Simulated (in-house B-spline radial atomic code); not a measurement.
Atomic self-consistent-field run: the mendelevium ion Md⁺ (with a hole in an inner shell). Method: Dirac-Hartree-Fock, average of the jj configuration, Fermi nucleus of rms radius 5.89206 fm. Calculated with a B-spline radial code for spherical atoms.

In the input, a minus or plus after the letter marks the j = l - 1/2 or j = l + 1/2 subshell.

Command:
```bash
python run_scf.py task.json out
```
Settings (nuclear radius in fm, mass in u):
```
Z                101
configuration    1s2 2s2 2p6 3s2 3p6 3d10 4s2 4p6 4d10 4f14 5s2 5p-1 5p+4 5d10 5f13 6s2 6p6 7s2
hamiltonian      dirac
method           hf
spin_polarised   False
nucleus          fermi
rms_radius       5.89206
atomic_mass      258.09843
speed_of_light   137.035999084
```

Output (hartree, bohr):
```
 radial grid: 80 intervals, B-splines of order 8, outer radius 60 bohr

 iter        energy (Eh)    residual
    1      -35775.244260    2.53e+00
    2      -35778.204853    2.00e-01
    3      -35778.409628    7.39e-02
    4      -35778.425866    3.05e-02
    5      -35778.428162    6.30e-03
    6      -35778.428385    8.94e-04
    7      -35778.428393    1.54e-04
    8      -35778.428393    7.80e-05
    9      -35778.428393    1.04e-05
   10      -35778.428393    2.87e-06
   11      -35778.428393    8.92e-08

 total energy                    -35778.42839
 kinetic                           46336.2764
 electron-nucleus                 -94674.2053
 electron-electron                 12559.5005

 first-order corrections (not in the total)
   Gaunt                            59.3280
   retardation                      -6.1734
   frequency dependence             -1.5832
   self-energy                      51.5511
   Uehling                         -15.0193
   Wichmann-Kroll                    0.8802
   recoil                            0.0410

 orbital      occ     eigenvalue          <r>       <r^2>       <1/r>     <1/r^3>       r_max    small
 1s1/2      2.000     -5391.1606    0.0118111 0.000198887     146.359           -    0.006779  1.59e-01
 2s1/2      2.000     -1052.8609    0.0486373  0.00287972     37.8757           -     0.04181  3.82e-02
 2p1/2      2.000     -1017.9447    0.0388301  0.00193982     37.8894           -     0.02897  3.85e-02
 2p3/2      4.000      -791.4173    0.0503281  0.00309165     25.4043     49778.4      0.0391  3.11e-02
 3s1/2      2.000      -277.4625     0.127243     0.01871     13.6096           -      0.1187  1.33e-02
 3p1/2      2.000      -261.4228     0.118914   0.0166527     13.5215           -      0.1093  1.33e-02
 3p3/2      4.000      -207.5220     0.139375   0.0226331     10.2174     12910.4      0.1291  1.11e-02
 3d3/2      4.000      -182.8556     0.119686   0.0168243     10.0996     2308.07     0.09862  1.10e-02
 3d5/2      6.000      -172.6513     0.125556   0.0183881     9.50302     1675.11      0.1037  1.05e-02
 4s1/2      2.000       -76.7290      0.27435   0.0851155     5.82309           -      0.2633  4.98e-03
 4p1/2      2.000       -69.1959     0.271618   0.0841321     5.70804           -      0.2587  4.87e-03
 4p3/2      4.000       -54.3670     0.309036    0.108545     4.61672      3610.8      0.2952  4.11e-03
 4d3/2      4.000       -42.6012     0.302577    0.105444     4.43828     619.982       0.282  3.88e-03
 4d5/2      6.000       -39.9785     0.313606    0.113051     4.22691     436.658      0.2922  3.69e-03
 4f5/2      6.000       -24.4910     0.296101    0.101692     3.98041     113.029      0.2438  3.32e-03
 4f7/2      8.000       -23.7723     0.301394    0.105217     3.90096     104.411      0.2482  3.24e-03
 5s1/2      2.000       -18.6994     0.559409    0.349868     2.62176           -      0.5355  1.70e-03
 5p1/2      1.000       -15.6871     0.578489    0.376678     2.50451           -      0.5468  1.59e-03
 5p3/2      4.000       -11.7350     0.653924    0.479989     2.09784     907.627      0.6174  1.31e-03
 5d3/2      4.000        -6.9186     0.716119    0.582615     1.87071     132.664      0.6531  1.08e-03
 5d5/2      6.000        -6.4293     0.740466    0.622737     1.79548     92.6604      0.6748  1.02e-03
 5f5/2      5.571        -1.0876     0.994237     1.18741     1.32631     14.1118      0.7846  5.95e-04
 5f7/2      7.429        -1.0193      1.01847     1.24993     1.29537     12.8205      0.7981  5.73e-04
 6s1/2      2.000        -3.2144      1.22881     1.69062     1.10151           -       1.121  4.23e-04
 6p1/2      2.000        -2.1326      1.35131     2.06149     1.00048           -        1.21  3.63e-04
 6p3/2      4.000        -1.4663      1.61637     2.95213    0.800299     135.368       1.414  2.41e-04
 7s1/2      2.000        -0.4766      3.40557     13.0111    0.366178           -        2.96  4.89e-05
```

Run time, properties included: 1.9 s on 1 thread of Arm Neoverse V2, with other jobs on the host.

For the Dirac Hamiltonian the kinetic term is c α·p + (β - 1)c².
